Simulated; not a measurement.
These are B3LYP-D3(BJ)/def2-TZVP values and carry that method's errors. In this run the bonds changed from the drawn structure C[Si@@H]1C=[SiH]1. No frequencies were computed at this level; a stability line speaks of the orbitals, not of the geometry.

Input:
```yaml
crystal:
  periodic: [false, false, false]
  atoms:
    - { symbol: C, position_ang: [-1.595944, 0.281177, -0.004677] }
    - { symbol: Si, position_ang: [0.020653, 0.124036, 0.9031] }
    - { symbol: C, position_ang: [1.419858, 0.599371, 0.058817] }
    - { symbol: Si, position_ang: [1.638078, -0.37069, -1.326282] }
    - { symbol: H, position_ang: [-2.434428, 0.243017, 0.697674] }
    - { symbol: H, position_ang: [-1.657176, 1.231075, -0.544815] }
    - { symbol: H, position_ang: [-1.731974, -0.529855, -0.7266] }
    - { symbol: H, position_ang: [0.137544, -1.213466, 1.534831] }
    - { symbol: H, position_ang: [2.101768, 1.371403, 0.382131] }
    - { symbol: H, position_ang: [2.101621, -1.736069, -0.974177] }
basis:
  gaussian: { orbitals: def2-tzvp }
hamiltonian:
  xc: b3lyp
  dispersion: d3bj
relax:
  max_steps: 150
```

Output:

```
[...]
these checks for a lower state are left out or cut short: starts, cluster_reference, orbital_swaps, neighbouring_geometries, increment
1146 factors; their error is unknown
mean field evaluation 64: about -17927.2147 eV, gradient 7.6e-4 eV
mean field -17927.21473000 eV, -658.8129898251 hartree, gradient 8.9e-6 eV, S^2 0.000000; 0 other end points of the search recorded, 0 dependent functions left out
reference -17927.21500457 eV, -658.8129999153 hartree; 23, 23 occupied and 149, 149 virtual orbitals, 1146 factors
relax step   7: F+E_penalty+E_count = -17927.66645142 eV  Δ(F+E_penalty+E_count) = +8.301e-3 eV  max|allowed force component| = 4.604e-1 eV/Å  Δτ_max = 0.1999 Å  (32 SCF iters, rejected (line search))
these checks for a lower state are left out or cut short: starts, cluster_reference, orbital_swaps, neighbouring_geometries, increment
1146 factors; their error is unknown
mean field -17927.25255339 eV, -658.8143798088 hartree, gradient 1.8e-5 eV, S^2 0.000000; 0 other end points of the search recorded, 0 dependent functions left out
reference -17927.25282731 eV, -658.8143898751 hartree; 23, 23 occupied and 149, 149 virtual orbitals, 1146 factors
relax step   8: F+E_penalty+E_count = -17927.70546506 eV  Δ(F+E_penalty+E_count) = -3.071e-2 eV  max|allowed force component| = 1.770e-1 eV/Å  Δτ_max = 0.1000 Å  (32 SCF iters, accepted)
these checks for a lower state are left out or cut short: starts, cluster_reference, orbital_swaps, neighbouring_geometries, increment
1146 factors; their error is unknown
mean field -17927.26366194 eV, -658.8147880404 hartree, gradient 1.4e-5 eV, S^2 0.000000; 0 other end points of the search recorded, 0 dependent functions left out
reference -17927.26393481 eV, -658.8147980684 hartree; 23, 23 occupied and 149, 149 virtual orbitals, 1146 factors
relax step   9: F+E_penalty+E_count = -17927.71326961 eV  Δ(F+E_penalty+E_count) = -7.805e-3 eV  max|allowed force component| = 1.803e-1 eV/Å  Δτ_max = 0.0999 Å  (32 SCF iters, accepted)
these checks for a lower state are left out or cut short: starts, cluster_reference, orbital_swaps, neighbouring_geometries, increment
1146 factors; their error is unknown
mean field -17927.31396608 eV, -658.8166366834 hartree, gradient 9.1e-6 eV, S^2 0.000000; 0 other end points of the search recorded, 0 dependent functions left out
reference -17927.31423879 eV, -658.8166467054 hartree; 23, 23 occupied and 149, 149 virtual orbitals, 1146 factors
relax step  10: F+E_penalty+E_count = -17927.75966439 eV  Δ(F+E_penalty+E_count) = -4.639e-2 eV  max|allowed force component| = 3.551e-1 eV/Å  Δτ_max = 0.1438 Å  (32 SCF iters, accepted)
these checks for a lower state are left out or cut short: starts, cluster_reference, orbital_swaps, neighbouring_geometries, increment
1146 factors; their error is unknown
mean field -17927.42963881 eV, -658.8208875781 hartree, gradient 1.2e-5 eV, S^2 0.000000; 0 other end points of the search recorded, 0 dependent functions left out
reference -17927.42991071 eV, -658.8208975701 hartree; 23, 23 occupied and 149, 149 virtual orbitals, 1146 factors
relax step  11: F+E_penalty+E_count = -17927.87352168 eV  Δ(F+E_penalty+E_count) = -1.139e-1 eV  max|allowed force component| = 6.327e-1 eV/Å  Δτ_max = 0.1941 Å  (32 SCF iters, accepted)
these checks for a lower state are left out or cut short: starts, cluster_reference, orbital_swaps, neighbouring_geometries, increment
1146 factors; their error is unknown
mean field evaluation 96: about -17927.4059 eV, gradient 5.8e0 eV
mean field -17927.61563946 eV, -658.8277229759 hartree, gradient 9.8e-6 eV, S^2 0.000000; 0 other end points of the search recorded, 0 dependent functions left out
reference -17927.61591040 eV, -658.8277329326 hartree; 23, 23 occupied and 149, 149 virtual orbitals, 1146 factors
relax step  12: F+E_penalty+E_count = -17928.06070055 eV  Δ(F+E_penalty+E_count) = -1.872e-1 eV  max|allowed force component| = 7.634e-1 eV/Å  Δτ_max = 0.1948 Å  (32 SCF iters, accepted)
these checks for a lower state are left out or cut short: starts, cluster_reference, orbital_swaps, neighbouring_geometries, increment
1146 factors; their error is unknown
mean field -17927.79827965 eV, -658.8344348788 hartree, gradient 1.8e-5 eV, S^2 0.000000; 0 other end points of the search recorded, 0 dependent functions left out
reference -17927.79855020 eV, -658.8344448214 hartree; 23, 23 occupied and 149, 149 virtual orbitals, 1146 factors
relax step  13: F+E_penalty+E_count = -17928.24669488 eV  Δ(F+E_penalty+E_count) = -1.860e-1 eV  max|allowed force component| = 6.304e-1 eV/Å  Δτ_max = 0.1973 Å  (31 SCF iters, accepted)
these checks for a lower state are left out or cut short: starts, cluster_reference, orbital_swaps, neighbouring_geometries, increment
1146 factors; their error is unknown
mean field -17927.89171735 eV, -658.8378686512 hartree, gradient 1.0e-5 eV, S^2 0.000000; 0 other end points of the search recorded, 0 dependent functions left out
reference -17927.89198830 eV, -658.8378786085 hartree; 23, 23 occupied and 149, 149 virtual orbitals, 1146 factors
relax step  14: F+E_penalty+E_count = -17928.34471834 eV  Δ(F+E_penalty+E_count) = -9.802e-2 eV  max|allowed force component| = 6.263e-1 eV/Å  Δτ_max = 0.1948 Å  (32 SCF iters, accepted)
these checks for a lower state are left out or cut short: starts, cluster_reference, orbital_swaps, neighbouring_geometries, increment
1146 factors; their error is unknown
mean field -17927.94492500 eV, -658.8398239963 hartree, gradient 2.6e-5 eV, S^2 0.000000; 0 other end points of the search recorded, 0 dependent functions left out
reference -17927.94519648 eV, -658.8398339729 hartree; 23, 23 occupied and 149, 149 virtual orbitals, 1146 factors
relax step  15: F+E_penalty+E_count = -17928.39945784 eV  Δ(F+E_penalty+E_count) = -5.474e-2 eV  max|allowed force component| = 5.301e-1 eV/Å  Δτ_max = 0.2000 Å  (37 SCF iters, accepted)
these checks for a lower state are left out or cut short: starts, cluster_reference, orbital_swaps, neighbouring_geometries, increment
1146 factors; their error is unknown
mean field evaluation 128: about -17927.9455 eV, gradient 5.9e-4 eV
mean field -17927.94551211 eV, -658.8398455720 hartree, gradient 1.6e-5 eV, S^2 0.000000; 0 other end points of the search recorded, 0 dependent functions left out
reference -17927.94578474 eV, -658.8398555911 hartree; 23, 23 occupied and 149, 149 virtual orbitals, 1146 factors
relax step  16: F+E_penalty+E_count = -17928.40072994 eV  Δ(F+E_penalty+E_count) = -1.272e-3 eV  max|allowed force component| = 6.822e-1 eV/Å  Δτ_max = 0.1792 Å  (31 SCF iters, accepted)
these checks for a lower state are left out or cut short: starts, cluster_reference, orbital_swaps, neighbouring_geometries, increment
1146 factors; their error is unknown
mean field -17927.97558955 eV, -658.8409508976 hartree, gradient 6.4e-6 eV, S^2 0.000000; 0 other end points of the search recorded, 0 dependent functions left out
reference -17927.97586194 eV, -658.8409609077 hartree; 23, 23 occupied and 149, 149 virtual orbitals, 1146 factors
relax step  17: F+E_penalty+E_count = -17928.42978025 eV  Δ(F+E_penalty+E_count) = -2.905e-2 eV  max|allowed force component| = 1.525e-1 eV/Å  Δτ_max = 0.0552 Å  (33 SCF iters, accepted)
these checks for a lower state are left out or cut short: starts, cluster_reference, orbital_swaps, neighbouring_geometries, increment
1146 factors; their error is unknown
mean field -17927.98288344 eV, -658.8412189432 hartree, gradient 8.2e-6 eV, S^2 0.000000; 0 other end points of the search recorded, 0 dependent functions left out
reference -17927.98315490 eV, -658.8412289192 hartree; 23, 23 occupied and 149, 149 virtual orbitals, 1146 factors
relax step  18: F+E_penalty+E_count = -17928.43752932 eV  Δ(F+E_penalty+E_count) = -7.749e-3 eV  max|allowed force component| = 6.099e-2 eV/Å  Δτ_max = 0.1245 Å  (32 SCF iters, accepted)
these checks for a lower state are left out or cut short: starts, cluster_reference, orbital_swaps, neighbouring_geometries, increment
1146 factors; their error is unknown
mean field -17927.97270696 eV, -658.8408449645 hartree, gradient 1.2e-5 eV, S^2 0.000000; 0 other end points of the search recorded, 0 dependent functions left out
reference -17927.97297956 eV, -658.8408549824 hartree; 23, 23 occupied and 149, 149 virtual orbitals, 1146 factors
relax step  19: F+E_penalty+E_count = -17928.42744043 eV  Δ(F+E_penalty+E_count) = +1.009e-2 eV  max|allowed force component| = 4.771e-1 eV/Å  Δτ_max = 0.1370 Å  (32 SCF iters, rejected (line search))
these checks for a lower state are left out or cut short: starts, cluster_reference, orbital_swaps, neighbouring_geometries, increment
1146 factors; their error is unknown
mean field -17927.98681950 eV, -658.8413635906 hartree, gradient 5.9e-6 eV, S^2 0.000000; 0 other end points of the search recorded, 0 dependent functions left out
reference -17927.98709115 eV, -658.8413735738 hartree; 23, 23 occupied and 149, 149 virtual orbitals, 1146 factors
relax step  20: F+E_penalty+E_count = -17928.44168341 eV  Δ(F+E_penalty+E_count) = -4.154e-3 eV  max|allowed force component| = 3.563e-2 eV/Å  Δτ_max = 0.0685 Å  (32 SCF iters, accepted)
these checks for a lower state are left out or cut short: starts, cluster_reference, orbital_swaps, neighbouring_geometries, increment
1146 factors; their error is unknown
mean field evaluation 160: about -17927.9030 eV, gradient 3.7e0 eV
mean field -17927.98711644 eV, -658.8413745031 hartree, gradient 6.0e-6 eV, S^2 0.000000; 0 other end points of the search recorded, 0 dependent functions left out
reference -17927.98738825 eV, -658.8413844921 hartree; 23, 23 occupied and 149, 149 virtual orbitals, 1146 factors
relax step  21: F+E_penalty+E_count = -17928.44239488 eV  Δ(F+E_penalty+E_count) = -7.115e-4 eV  max|allowed force component| = 1.470e-1 eV/Å  Δτ_max = 0.0863 Å  (32 SCF iters, accepted)
these checks for a lower state are left out or cut short: starts, cluster_reference, orbital_swaps, neighbouring_geometries, increment
1146 factors; their error is unknown
mean field -17927.97755800 eV, -658.8410232370 hartree, gradient 5.8e-6 eV, S^2 0.000000; 0 other end points of the search recorded, 0 dependent functions left out
reference -17927.97782936 eV, -658.8410332090 hartree; 23, 23 occupied and 149, 149 virtual orbitals, 1146 factors
relax step  22: F+E_penalty+E_count = -17928.43385293 eV  Δ(F+E_penalty+E_count) = +8.542e-3 eV  max|allowed force component| = 3.052e-1 eV/Å  Δτ_max = 0.0274 Å  (33 SCF iters, rejected (line search))
these checks for a lower state are left out or cut short: starts, cluster_reference, orbital_swaps, neighbouring_geometries, increment
1146 factors; their error is unknown
mean field -17927.98758279 eV, -658.8413916410 hartree, gradient 2.6e-5 eV, S^2 0.000000; 0 other end points of the search recorded, 0 dependent functions left out
reference -17927.98785438 eV, -658.8414016218 hartree; 23, 23 occupied and 149, 149 virtual orbitals, 1146 factors
relax step  23: F+E_penalty+E_count = -17928.44314418 eV  Δ(F+E_penalty+E_count) = -7.493e-4 eV  max|allowed force component| = 7.403e-2 eV/Å  Δτ_max = 0.0137 Å  (33 SCF iters, accepted)
these checks for a lower state are left out or cut short: starts, cluster_reference, orbital_swaps, neighbouring_geometries, increment
1146 factors; their error is unknown
mean field -17927.98774889 eV, -658.8413977452 hartree, gradient 2.6e-5 eV, S^2 0.000000; 0 other end points of the search recorded, 0 dependent functions left out
reference -17927.98802045 eV, -658.8414077248 hartree; 23, 23 occupied and 149, 149 virtual orbitals, 1146 factors
relax step  24: F+E_penalty+E_count = -17928.44335784 eV  Δ(F+E_penalty+E_count) = -2.137e-4 eV  max|allowed force component| = 3.770e-2 eV/Å  Δτ_max = 0.0167 Å  (32 SCF iters, accepted)
these checks for a lower state are left out or cut short: starts, cluster_reference, orbital_swaps, neighbouring_geometries, increment
1146 factors; their error is unknown
mean field evaluation 192: about -17927.9881 eV, gradient 2.3e-3 eV
mean field -17927.98806039 eV, -658.8414091925 hartree, gradient 2.6e-5 eV, S^2 0.000000; 0 other end points of the search recorded, 0 dependent functions left out
reference -17927.98833198 eV, -658.8414191734 hartree; 23, 23 occupied and 149, 149 virtual orbitals, 1146 factors
relax step  25: F+E_penalty+E_count = -17928.44359189 eV  Δ(F+E_penalty+E_count) = -2.340e-4 eV  max|allowed force component| = 4.583e-3 eV/Å  Δτ_max = 0.0075 Å  (34 SCF iters, accepted)
1146 factors; their error is unknown
mean field -17927.98806039 eV, -658.8414091925 hartree, gradient 3.7e-5 eV, S^2 0.000000; 1 other end points of the search recorded, 0 dependent functions left out
reference -17927.98833198 eV, -658.8414191734 hartree; 23, 23 occupied and 149, 149 virtual orbitals, 1146 factors
Total energy: -17928.44386348 eV, -658.8581596471 hartree
Atom 0 at    -1.500344     0.118742    -0.086167 Å, force     0.001247    -0.001366     0.002085 eV/Å
Atom 1 at     0.246237    -0.410510     0.325669 Å, force    -0.002267     0.000536    -0.002350 eV/Å
Atom 2 at     1.627784     0.731281     0.170345 Å, force     0.004583    -0.000377    -0.003865 eV/Å
Atom 3 at     2.284813    -0.105333    -1.201606 Å, force    -0.002279     0.001899     0.001115 eV/Å
Atom 4 at    -1.898636     0.741292     0.719136 Å, force     0.001233    -0.001228    -0.002948 eV/Å
Atom 5 at    -1.517963     0.703654    -1.006423 Å, force    -0.001568    -0.001170     0.001112 eV/Å
Atom 6 at    -2.158784    -0.744591    -0.201117 Å, force     0.000591     0.002420     0.000217 eV/Å
Atom 7 at     0.229302    -1.382114     1.446851 Å, force    -0.000830     0.001027     0.000912 eV/Å
Atom 8 at     1.919684     1.605897     0.728827 Å, force    -0.001335    -0.001242     0.002801 eV/Å
Atom 9 at     0.767908    -1.258320    -0.895513 Å, force     0.000625    -0.000498     0.000922 eV/Å
Dipole moment:    -0.214930     0.053354     0.035456 e Å
```

Cost: roughly 2.6 core-minutes.
